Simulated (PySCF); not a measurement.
C₂H₁₁OPSi₂.
Cartesian coordinates in Å at the GFN2-xTB level; atoms count from 1:
```xyz
17
C2H11OPSi2 angstrom
C      2.341   -1.334   -0.380
O      1.081   -0.720   -0.459
C      0.983    0.491    0.268
Si    -0.858    0.959    0.035
Si    -1.845   -1.129   -0.260
P     -1.478    2.103    1.881
H      2.598   -1.574    0.660
H      2.282   -2.251   -0.962
H      3.122   -0.685   -0.794
H      1.242    0.323    1.323
H      1.694    1.228   -0.126
H     -0.915    1.866   -1.133
H     -1.400   -2.102    0.738
H     -3.309   -1.052   -0.131
H     -1.571   -1.673   -1.588
H     -1.176    3.356    1.379
H     -2.798    2.206    1.488
```

Theory: PBE0/def2-SVPD in PySCF (dipole) on a GFN2-xTB geometry, gas phase.

Masses are those of the commonest isotopes; rigid-rotor values at the optimised geometry. The values belong to one conformer with, in the numbering `[CH3:1][O:2][CH2:3][Si@@H:4]([SiH3:5])[PH2:6]`, C1–O2–C3–Si4 -176°, O2–C3–Si4–Si5 28°, C3–Si4–P6–H 92° and -176°.

Give the principal moments of inertia and the rotational constants in MHz.

Ia = 227.44, Ib = 475.88, Ic = 647.06 u·Å²; 505379 MHz·u·Å²/I gives A = 2222, B = 1062, C = 781.0 MHz.

What kind of rotor is it?

An asymmetric top: κ = (2 × 1062 − 2222 − 781.0)/(2222 − 781.0) = -0.61.

Is it planar, by Δ = Ic − Ia − Ib?

Not planar: Δ = Ic − Ia − Ib = -56.26 u·Å². For a rigid frame Δ = −2 Σ m c², so Σ m c² = 28.13 u·Å² lies off the ab plane: 11.24 from hydrogen and 16.89 from heavier atoms. The atom farthest from that plane is 2.08 Å away.

Give the other two planar moments, Paa and Pbb, and the rms extents of the mass along the axes.

Paa = Σ m a² = (Ib + Ic − Ia)/2 = 447.75 and Pbb = Σ m b² = (Ia + Ic − Ib)/2 = 199.31 u·Å². With the mass M = 138.01 u, the rms extents √(P/M) along a, b and c are 1.80, 1.20, 0.45 Å.

Where do the levels up to J = 3 lie, in cm⁻¹?

Above 0(0,0):
J = 1: 1(0,1) 0.0615, 1(1,1) 0.1002, 1(1,0) 0.1095
J = 2: 2(0,2) 0.1829, 2(1,2) 0.2138, 2(1,1) 0.2419, 2(2,1) 0.3579, 2(2,0) 0.3595
J = 3: 3(0,3) 0.3616, 3(1,3) 0.3832, 3(1,2) 0.4393, 3(2,2) 0.5424, 3(2,1) 0.5497, 3(3,1) 0.7601, 3(3,0) 0.7603
Those of J = 1 are B + C, A + C and A + B.

Which types of transition are allowed, and where do some lines up to J = 3 fall?

The dipole components are |μa| = 0.87 D, |μb| = 1.28 D, |μc| = 0.29 D. The squared components, which scale the intensities, stand as 0.46 : 1.00 : 0.05 (a : b : c). Some lines, for components of 0.1 D or more:

```json
{"type": "c", "branch": "Q", "J(Ka,Kc)": "1(1,1) ← 1(0,1)", "MHz": "1160", "lower level (cm⁻¹)": "0.061"}
{"type": "b", "branch": "Q", "J(Ka,Kc)": "2(1,1) ← 2(0,2)", "MHz": "1767", "lower level (cm⁻¹)": "0.183"}
{"type": "a", "branch": "R", "J(Ka,Kc)": "1(0,1) ← 0(0,0)", "MHz": "1843", "lower level (cm⁻¹)": "0.000"}
{"type": "b", "branch": "Q", "J(Ka,Kc)": "3(1,2) ← 3(0,3)", "MHz": "2331", "lower level (cm⁻¹)": "0.362"}
{"type": "b", "branch": "R", "J(Ka,Kc)": "1(1,1) ← 0(0,0)", "MHz": "3003", "lower level (cm⁻¹)": "0.000"}
{"type": "c", "branch": "Q", "J(Ka,Kc)": "3(2,2) ← 3(1,2)", "MHz": "3089", "lower level (cm⁻¹)": "0.439"}
{"type": "a", "branch": "R", "J(Ka,Kc)": "2(1,2) ← 1(1,1)", "MHz": "3405", "lower level (cm⁻¹)": "0.100"}
{"type": "c", "branch": "Q", "J(Ka,Kc)": "2(2,1) ← 2(1,1)", "MHz": "3480", "lower level (cm⁻¹)": "0.242"}
{"type": "a", "branch": "R", "J(Ka,Kc)": "2(0,2) ← 1(0,1)", "MHz": "3641", "lower level (cm⁻¹)": "0.061"}
{"type": "b", "branch": "Q", "J(Ka,Kc)": "3(2,2) ← 3(1,3)", "MHz": "4771", "lower level (cm⁻¹)": "0.383"}
{"type": "a", "branch": "R", "J(Ka,Kc)": "3(1,3) ← 2(1,2)", "MHz": "5081", "lower level (cm⁻¹)": "0.214"}
{"type": "a", "branch": "R", "J(Ka,Kc)": "3(0,3) ← 2(0,2)", "MHz": "5356", "lower level (cm⁻¹)": "0.183"}
{"type": "c", "branch": "R", "J(Ka,Kc)": "2(1,1) ← 1(0,1)", "MHz": "5408", "lower level (cm⁻¹)": "0.061"}
{"type": "a", "branch": "R", "J(Ka,Kc)": "3(2,2) ← 2(2,1)", "MHz": "5529", "lower level (cm⁻¹)": "0.358"}
{"type": "a", "branch": "R", "J(Ka,Kc)": "3(2,1) ← 2(2,0)", "MHz": "5702", "lower level (cm⁻¹)": "0.359"}
{"type": "a", "branch": "R", "J(Ka,Kc)": "3(1,2) ← 2(1,1)", "MHz": "5920", "lower level (cm⁻¹)": "0.242"}
{"type": "b", "branch": "Q", "J(Ka,Kc)": "3(3,1) ← 3(2,2)", "MHz": "6529", "lower level (cm⁻¹)": "0.542"}
{"type": "b", "branch": "R", "J(Ka,Kc)": "2(2,1) ← 1(1,0)", "MHz": "7447", "lower level (cm⁻¹)": "0.110"}
{"type": "c", "branch": "R", "J(Ka,Kc)": "3(1,2) ← 2(0,2)", "MHz": "7687", "lower level (cm⁻¹)": "0.183"}
{"type": "c", "branch": "R", "J(Ka,Kc)": "3(2,1) ← 2(1,1)", "MHz": "9228", "lower level (cm⁻¹)": "0.242"}
{"type": "c", "branch": "R", "J(Ka,Kc)": "3(2,2) ← 2(1,2)", "MHz": "9852", "lower level (cm⁻¹)": "0.214"}
{"type": "b", "branch": "R", "J(Ka,Kc)": "3(2,1) ← 2(1,2)", "MHz": "10070", "lower level (cm⁻¹)": "0.214"}
{"type": "b", "branch": "R", "J(Ka,Kc)": "3(3,0) ← 2(2,1)", "MHz": "12062", "lower level (cm⁻¹)": "0.358"}
```

Estimate the classical rotational partition function at 10 K, 200 K and 298.15 K.

Point group C1, symmetry number σ = 1; q = (√π/σ)·√((kT/h)³/(ABC)), k/h = 20836.6 MHz/K: 3930 at 10 K, 351000 at 200 K, 639000 at 298.15 K.

Not checked by GFN2-xTB frequencies. No vibrational averaging or centrifugal distortion is included, and the geometry carries the error of its method. A rigid rotor knows nothing of internal rotation, which can split or shift real lines.

Time and hardware: the TDDFT PBE0/def2-SVPD run behind this (17 atoms in its input) needed 32 s of wall time on one thread of Arm Neoverse V2, with a peak memory of 0.91 GiB. The host was shared with other jobs.
